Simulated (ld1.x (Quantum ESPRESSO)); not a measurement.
## Pseudopotential generation for copper: TM, PBE, non-relativistic.

* Element: Cu
* Generator: ld1.x (Quantum ESPRESSO) 7.5
* Type: norm-conserving Troullier–Martins (Kleinman–Bylander form)
* Functional: PBE
* Relativity: non-relativistic
* Frozen core: [Ar]
* Valence charge: 11
* Reference configuration: 3d10 4s0 4p0 (charge +1)
* Partial waves: 4p (bound, empty): rc 2.75 bohr; 3d (bound): rc 1.30 bohr; 4s (bound, empty): rc 2.25 bohr
* Local potential: the s channel
* Core correction: Bessel-smoothed model core inside 1.30 bohr

All-electron outer shells of the reference configuration (PBE, non-relativistic, ld1.x):

| shell | level (eV) | outermost node (bohr) | outermost maximum (bohr) |
| --- | --- | --- | --- |
| 3p | -79.67 | 0.26 | 0.63 |
| 3d | -13.75 | – | 0.60 |
| 4s | -11.59 | 0.90 | 2.16 |
| 4p | -6.47 | 0.97 | 2.84 |

(1) Is a potential produced?

Results:

(1) No. ld1.x (Quantum ESPRESSO) 7.5 stopped with "run_pseudo: Errors in PS-KS equation": the pseudo-atom solver did not find the valence states with the expected number of nodes, which is the usual sign of a ghost state.

Cost: the run behind this lasted 0.26 s of wall time on one thread (processor not recorded).
